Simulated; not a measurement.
Species: Mc VII. Configuration: [Xe] 4f14 5d10 5f14 6s1 6p6 6d10 (not the ground configuration).

Method: scalar-relativistic Kohn-Sham, r2SCAN, spin-polarised, spherical densities, finite nucleus; open shells are filled with parallel spins first (spin-orbit coupling, left out, can overturn this in heavy ions); meta-GGA in the generalised Kohn-Sham scheme; Fermi nuclear charge, rms radius 6.1 fm (estimated from 0.836 A^(1/3) + 0.57 fm); computed with a radial shooting solver on a logarithmic mesh with Libxc functionals.

Energy parts (eV):
total: -1371965.40
kinetic: 1862005.22
electron-nucleus: -3689307.47
Hartree: 474789.26
exchange-correlation: -19452.40

Orbitals (lengths in bohr, moments of r in powers of bohr; r(max) is where P^2 peaks; r(90%) holds 90 % of the orbital's charge):
orbital  occ.  eigenvalue (eV)      <r^2>  r(90%)    r(max)      <r^4>
1s up       1        -207134.4  0.0001275  0.0179  0.004875  5.219e-08
1s down     1        -207134.1  0.0001275  0.0179  0.004875  5.219e-08
2s up       1        -42861.72   0.001846  0.0621   0.03245  6.219e-06
2s down     1        -42861.59   0.001846  0.0621   0.03245  6.219e-06
2p up       3        -31556.66   0.001989  0.0662   0.03069  8.055e-06
2p down     3        -31556.53   0.001989  0.0662   0.03069  8.055e-06
3s up       1        -11646.09    0.01209   0.152   0.09454  0.0002231
3s down     1        -11645.96    0.01209   0.152   0.09454  0.0002231
3p up       3        -8636.693    0.01490   0.170    0.1041  0.0003485
3p down     3        -8636.570    0.01490   0.170    0.1041  0.0003485
3d up       5        -6909.348    0.01283   0.162   0.08667  0.0002852
3d down     5        -6909.208    0.01283   0.162   0.08667  0.0002852
4s up       1        -3441.562    0.05393   0.312    0.2100   0.004142
4s down     1        -3441.300    0.05393   0.312    0.2100   0.004142
4p up       3        -2467.789    0.06959   0.356    0.2374   0.006990
4p down     3        -2467.520    0.06958   0.356    0.2374   0.006988
4d up       5        -1808.828    0.07530   0.376    0.2405   0.008555
4d down     5        -1808.529    0.07529   0.376    0.2405   0.008553
4f up       7        -1212.024    0.06767   0.368    0.2025   0.007657
4f down     7        -1211.754    0.06766   0.368    0.2025   0.007655
5s up       1        -977.8539     0.2072   0.605    0.4180    0.05932
5s down     1        -977.4231     0.2071   0.604    0.4181    0.05926
5p up       3        -653.7953     0.2810   0.707    0.4820     0.1105
5p down     3        -653.3618     0.2806   0.706    0.4820     0.1101
5d up       5        -410.4395     0.3567   0.806    0.5286     0.1847
5d down     5        -409.7850     0.3558   0.805    0.5283     0.1836
5f up       7        -188.4257     0.4908   0.973    0.5752     0.3876
5f down     7        -187.5554     0.4894   0.971    0.5745     0.3861
6s up       1        -252.3327     0.8217    1.20    0.8169     0.9358
6s down     0        -250.4443     0.8243    1.21    0.8171     0.9430
6p up       3        -159.4337      1.252    1.50    0.9878      2.203
6p down     3        -158.2437      1.261    1.50    0.9898      2.237
6d up       5         -90.0169      2.043    1.94     1.214      6.109
6d down     5         -89.6170      2.059    1.95     1.217      6.199

The highest occupied level is 6d down at -89.617 eV. The configuration is held as typed, so some empty levels lie below it. The density falls to 0.001 e/bohr^3 at r = 2.97 bohr. The spin density at the nucleus is 22212 e/bohr^3 (1s 90, 2s 32, 3s 23, 4s 15, 5s 38, 6s 22015). Spin moment in Bohr magnetons: 1. The electron density at the nucleus is 5.38e+07 e/bohr^3 (large components only). Summed over all electrons, <r^2> = 43.88 bohr^2, which gives a Langevin (diamagnetic) susceptibility term of -34.8 x 10^-6 cm^3/mol.

Timing: the calculation behind this needed 0.23 s (wall time) on one thread (processor not recorded).
